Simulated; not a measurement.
Relaxation of [BFH]+ (intended: bonds B1–F2, B1–H3; every atom displaced at random, sigma 0.40 A). Method: frozen-core MP2/def2-TZVP, restricted as run.

Input:
```yaml
crystal:
  periodic: [false, false, false]
  atoms:
    - { symbol: B, position_ang: [-0.1262, 0.2018, -0.1897] }
    - { symbol: F, position_ang: [0.8574, 0.0844, -0.3742] }
    - { symbol: H, position_ang: [-0.7311, -0.2862, 0.5639] }
basis:
  gaussian: { orbitals: def2-TZVP }
correlation:
  method: mp2
scf:
  omitted_lower_state_checks: [cluster_reference, increment]
total_charge: 1
magnetization:
  spin_polarized: false
relax:
  f_tol: 0.004
  max_steps: 150
  escape_saddle: false
```

Output:

```
[...]
the calculation of the forces begins
relax step   2: F+E_penalty+E_count = -3394.71273531 eV  Δ(F+E_penalty+E_count) = -3.187e0 eV  max|allowed force component| = 1.813e0 eV/Å  Δτ_max = 0.1759 Å  (37 SCF iters, accepted)
these checks for a lower state are left out or cut short: starts, cluster_reference, orbital_swaps, neighbouring_geometries, increment
integrals: 0.02 GiB planned
485 factors; integrals over basis functions are off by at most 1.2e-3 eV
mean field: 0.08 GiB planned
mean field -3386.38721542 eV, -124.4474347909 hartree, gradient 2.1e-6 eV, S^2 0.000000; 0 other end points of the search recorded, 0 dependent functions left out
2 core orbitals not correlated
reference -3386.38721542 eV, -124.4474347909 hartree; 5, 5 occupied and 61, 61 virtual orbitals, 485 factors
densities: 0.08 GiB planned
second order -8.65880507 eV of doubles, -0.00000000 eV of singles
the calculation of the forces begins
mean field evaluation 32: about -3386.3873 eV, gradient 9.8e-3 eV
relax step   3: F+E_penalty+E_count = -3395.04602049 eV  Δ(F+E_penalty+E_count) = -3.333e-1 eV  max|allowed force component| = 1.995e0 eV/Å  Δτ_max = 0.0859 Å  (36 SCF iters, accepted)
these checks for a lower state are left out or cut short: starts, cluster_reference, orbital_swaps, neighbouring_geometries, increment
integrals: 0.02 GiB planned
485 factors; integrals over basis functions are off by at most 1.0e-3 eV
mean field: 0.08 GiB planned
mean field -3386.58027503 eV, -124.4545296007 hartree, gradient 2.6e-6 eV, S^2 0.000000; 0 other end points of the search recorded, 0 dependent functions left out
2 core orbitals not correlated
reference -3386.58027503 eV, -124.4545296007 hartree; 5, 5 occupied and 61, 61 virtual orbitals, 485 factors
densities: 0.08 GiB planned
second order -8.67405685 eV of doubles, -0.00000000 eV of singles
the calculation of the forces begins
relax step   4: F+E_penalty+E_count = -3395.25433187 eV  Δ(F+E_penalty+E_count) = -2.083e-1 eV  max|allowed force component| = 2.949e0 eV/Å  Δτ_max = 0.1531 Å  (35 SCF iters, accepted)
these checks for a lower state are left out or cut short: starts, cluster_reference, orbital_swaps, neighbouring_geometries, increment
integrals: 0.02 GiB planned
485 factors; integrals over basis functions are off by at most 9.5e-4 eV
mean field: 0.08 GiB planned
mean field -3386.79533011 eV, -124.4624327291 hartree, gradient 3.0e-6 eV, S^2 0.000000; 0 other end points of the search recorded, 0 dependent functions left out
2 core orbitals not correlated
reference -3386.79533011 eV, -124.4624327291 hartree; 5, 5 occupied and 61, 61 virtual orbitals, 485 factors
densities: 0.08 GiB planned
second order -8.55120015 eV of doubles, -0.00000000 eV of singles
the calculation of the forces begins
relax step   5: F+E_penalty+E_count = -3395.34653026 eV  Δ(F+E_penalty+E_count) = -9.220e-2 eV  max|allowed force component| = 2.126e0 eV/Å  Δτ_max = 0.0740 Å  (37 SCF iters, accepted)
these checks for a lower state are left out or cut short: starts, cluster_reference, orbital_swaps, neighbouring_geometries, increment
integrals: 0.02 GiB planned
485 factors; integrals over basis functions are off by at most 1.0e-3 eV
mean field: 0.08 GiB planned
mean field -3386.79296945 eV, -124.4623459765 hartree, gradient 3.4e-6 eV, S^2 0.000000; 0 other end points of the search recorded, 0 dependent functions left out
2 core orbitals not correlated
reference -3386.79296945 eV, -124.4623459765 hartree; 5, 5 occupied and 61, 61 virtual orbitals, 485 factors
densities: 0.08 GiB planned
second order -8.59253572 eV of doubles, -0.00000000 eV of singles
the calculation of the forces begins
relax step   6: F+E_penalty+E_count = -3395.38550516 eV  Δ(F+E_penalty+E_count) = -3.897e-2 eV  max|allowed force component| = 1.610e-1 eV/Å  Δτ_max = 0.0227 Å  (30 SCF iters, accepted)
these checks for a lower state are left out or cut short: starts, cluster_reference, orbital_swaps, neighbouring_geometries, increment
integrals: 0.02 GiB planned
485 factors; integrals over basis functions are off by at most 1.0e-3 eV
mean field: 0.08 GiB planned
mean field evaluation 64: about -3386.7873 eV, gradient 4.0e-6 eV
mean field -3386.78728387 eV, -124.4621370354 hartree, gradient 4.0e-6 eV, S^2 0.000000; 0 other end points of the search recorded, 0 dependent functions left out
2 core orbitals not correlated
reference -3386.78728387 eV, -124.4621370354 hartree; 5, 5 occupied and 61, 61 virtual orbitals, 485 factors
densities: 0.08 GiB planned
second order -8.59858339 eV of doubles, -0.00000000 eV of singles
the calculation of the forces begins
relax step   7: F+E_penalty+E_count = -3395.38586727 eV  Δ(F+E_penalty+E_count) = -3.621e-4 eV  max|allowed force component| = 9.183e-2 eV/Å  Δτ_max = 0.0044 Å  (30 SCF iters, accepted)
these checks for a lower state are left out or cut short: starts, cluster_reference, orbital_swaps, neighbouring_geometries, increment
integrals: 0.02 GiB planned
485 factors; integrals over basis functions are off by at most 1.0e-3 eV
mean field: 0.08 GiB planned
mean field -3386.78962091 eV, -124.4622229201 hartree, gradient 1.9e-6 eV, S^2 0.000000; 0 other end points of the search recorded, 0 dependent functions left out
2 core orbitals not correlated
reference -3386.78962091 eV, -124.4622229201 hartree; 5, 5 occupied and 61, 61 virtual orbitals, 485 factors
densities: 0.08 GiB planned
second order -8.59635037 eV of doubles, -0.00000000 eV of singles
the calculation of the forces begins
relax step   8: F+E_penalty+E_count = -3395.38597129 eV  Δ(F+E_penalty+E_count) = -1.040e-4 eV  max|allowed force component| = 5.458e-3 eV/Å  Δτ_max = 0.0014 Å  (29 SCF iters, accepted)
these checks for a lower state are left out or cut short: starts, cluster_reference, orbital_swaps, neighbouring_geometries, increment
integrals: 0.02 GiB planned
485 factors; integrals over basis functions are off by at most 1.0e-3 eV
mean field: 0.08 GiB planned
mean field -3386.78958935 eV, -124.4622217603 hartree, gradient 2.0e-6 eV, S^2 0.000000; 0 other end points of the search recorded, 0 dependent functions left out
2 core orbitals not correlated
reference -3386.78958935 eV, -124.4622217603 hartree; 5, 5 occupied and 61, 61 virtual orbitals, 485 factors
densities: 0.08 GiB planned
second order -8.59638229 eV of doubles, -0.00000000 eV of singles
the calculation of the forces begins
relax step   9: F+E_penalty+E_count = -3395.38597164 eV  Δ(F+E_penalty+E_count) = -3.546e-7 eV  max|allowed force component| = 7.833e-4 eV/Å  Δτ_max = 0.0001 Å  (22 SCF iters, accepted)
these checks for a lower state are left out or cut short: cluster_reference, increment
integrals: 0.02 GiB planned
485 factors; integrals over basis functions are off by at most 1.0e-3 eV
mean field: 0.08 GiB planned
mean field evaluation 96: about -3386.7896 eV, gradient 2.5e-6 eV
mean field -3386.78958935 eV, -124.4622217603 hartree, gradient 2.0e-6 eV, S^2 0.000000; 1 other end points of the search recorded, 0 dependent functions left out
2 core orbitals not correlated
reference -3386.78958935 eV, -124.4622217603 hartree; 5, 5 occupied and 61, 61 virtual orbitals, 485 factors
densities: 0.08 GiB planned
second order -8.59638229 eV of doubles, -0.00000000 eV of singles
the calculation of the forces begins
Total energy: -3395.38597164 eV, -124.7781329825 hartree
Atom 0 at    -0.012118    -0.002709     0.007032 Å, force    -0.000783    -0.000174     0.000450 eV/Å
Atom 1 at     1.023366     0.228128    -0.592204 Å, force     0.000348     0.000077    -0.000200 eV/Å
Atom 2 at    -1.011148    -0.225418     0.585171 Å, force     0.000436     0.000097    -0.000250 eV/Å
Dipole moment:    -0.625956    -0.139542     0.362242 e Å
Checks for a lower state left out: cluster_reference, increment
```

Vibrations at the relaxed geometry, end of the output:

```
mean field: 0.08 GiB planned
mean field -3386.78908806 eV, -124.4622033381 hartree, gradient 9.9e-7 eV, S^2 0.000000; 0 other end points of the search recorded, 0 dependent functions left out
2 core orbitals not correlated
reference -3386.78908806 eV, -124.4622033381 hartree; 5, 5 occupied and 61, 61 virtual orbitals, 491 factors
densities: 0.08 GiB planned
second order -8.59679839 eV of doubles, -0.00000000 eV of singles
the calculation of the forces begins
Total energy: -3395.38597324 eV, -124.7781330415 hartree
Atom 0 at    -0.012118    -0.002709     0.007032 Å, force    -0.000777    -0.000173     0.000450 eV/Å
Atom 1 at     1.023366     0.228128    -0.592204 Å, force     0.000342     0.000076    -0.000198 eV/Å
Atom 2 at    -1.011148    -0.225418     0.585171 Å, force     0.000435     0.000097    -0.000252 eV/Å
Dipole moment:    -0.625957    -0.139542     0.362242 e Å
Vibrations: 750.41 750.41 1644.41 2894.76 cm⁻¹, zero-point energy 0.374431 eV
Checks for a lower state left out: cluster_reference, increment
```

Outcome: the intended bonds are there; minimum. Bonds are judged by distance (1.2 times the sum of covalent radii, 1.32 for bridging hydrogen, 1.5 where pieces are held stiffly; atoms across a flat four-ring of two O, N, S or halogen bridges, and doubly bridged s-block atoms, are not joined).
